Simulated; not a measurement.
## Abstraction of H: C2H4F2Si + B(CH2)(CH3)F → C2H3F2Si + B(CH3)2F

Gas-phase species: C2H4F2Si `C=C[SiH](F)F`, singlet; B(CH2)(CH3)F, doublet; C2H3F2Si `[H]/[C]=C\[SiH](F)F`, doublet; B(CH3)2F, singlet. A radical takes H: the energy is the difference in strength between two C–H bonds in different surroundings.

Shapes, held fixed at every level: PBE0-D4/def2-TZVP. Flexible molecules stand in one conformer, not always the lowest. Programs: an electronic-structure code. The zero-point and thermal change to 298 K, harmonic and unscaled (PBE0-D4/def2-TZVP), is -2.5 kJ/mol.

```tsv
level	kind	ΔH(298 K) (kJ/mol)	core time (sum over the molecules)
HF/def2-TZVPP	Hartree–Fock	+48.2	–
PBE-D4/def2-TZVPP	GGA	+38.4	24 s
r2SCAN-D4/def2-TZVPP	meta-GGA	+40.3	49 s
B3LYP-D4/def2-TZVPP	global hybrid	+46.5	38 s
PBE0-D4/def2-TZVPP	global hybrid	+42.8	28 s
wB97M-V/def2-TZVPP	range-separated hybrid	+45.9	1.7 min
B2PLYP/def2-TZVPP	double hybrid	+46.1	47 s
```

B2PLYP/def2-TZVPP gives ΔH(298 K) = +46.1 kJ/mol; the levels span +38.4 to +48.2. The median of the levels is +45.9. No measured value is set beside it here. Spin contamination: C2H3F2Si (⟨S²⟩ up to 0.92). Open shells run unrestricted. Core time is wall time times threads, on shared x86 and Arm servers, and rough.

Cost: 32 timed runs behind this (inputs of 8 to 10 atoms) took 1.2 s to 10 min of wall time each (median 4.2 s), on 2 to 4 threads of Arm Neoverse V2 (where recorded). Some hosts were shared, and the program was a development build.
